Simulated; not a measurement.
CH4OSeSi can be A, `O[SiH]1C[Se]1`, or B, `[SeH]C1O[SiH2]1`.

Computed with an electronic-structure code on PBE0-D4/def2-TZVP structures; ΔE is electronic, products minus reactants. CCSD(T)/CBS adds triple-zeta CCSD(T) − MP2 to the extrapolated MP2 energy (def2 sets, frozen cores). DFT in def2-TZVPP. B3LYP here is the variant with VWN-RPA as its local correlation; programs differ in this. For Se outer-core shells are correlated without core-valence functions, which leaves a few kJ/mol of doubt a bond. Scalar relativity is left out up to krypton. Each species was taken in one conformer, which may not be the lowest.

A:

```xyz
8

O     0.6568    1.0310    1.3566
Si    0.0827   -0.2646    0.5444
C    -0.6131    0.0650   -1.1063
Se    1.0844   -1.0559   -1.2712
H     1.3047    0.8916    2.0487
H    -0.5512   -1.2435    1.4515
H    -0.4823    1.0465   -1.5505
H    -1.4822   -0.4701   -1.4732
```

B:

```xyz
8

Se   -0.967   -0.510    1.922
C     0.446   -0.031    0.705
O     0.395    1.313    0.122
Si    0.295    0.168   -1.082
H    -1.989   -0.759    0.897
H     1.400   -0.235    1.187
H     1.438    0.068   -2.014
H    -1.018   -0.012   -1.738
```

Which isomer does CCSD(T)/CBS put lower? Give the gap. (Best estimate.)

Computed: A, by 233.1 kJ/mol.

Give E(B) − E(A) in kJ/mol with PBE-D4, CCSD/def2-TZVPP, B3LYP-D4, PBE0-D4, MP2/def2-TZVPP, B2PLYP, B3LYP. (Estimate.)

Computed: PBE-D4 217.1, CCSD/def2-TZVPP 228.7, B3LYP-D4 222.2, PBE0-D4 230.2, MP2/def2-TZVPP 237.1, B2PLYP 227.3, B3LYP 222.1. None reverses the order clearly.

Largest T1 diagnostic: 0.013.

From PBE to PBE0 (25 % exact exchange), in def2-TZVPP and without D4, E(B) − E(A) moves by +13.1 kJ/mol.

Wall times of runs on species here (8 atoms): PBE-D4/def2-TZVPP single point (2 runs), 1.9 s each; PBE0-D4/def2-TZVPP single point (2 runs), 2.2 to 2.5 s each; B3LYP-D4/def2-TZVPP single point (2 runs), 3.4 to 3.7 s each; PBE0-D4/def2-TZVP relaxation (2 runs), 25 to 27 s each; CCSD(T)/def2-TZVPP single point (2 runs), 76 to 77 s each; PBE0-D4/def2-TZVP vibrational analysis, 93 s. They ran on 4 threads of Arm Neoverse V1 or Arm Neoverse V2. The hosts were shared, and the program was a development build.
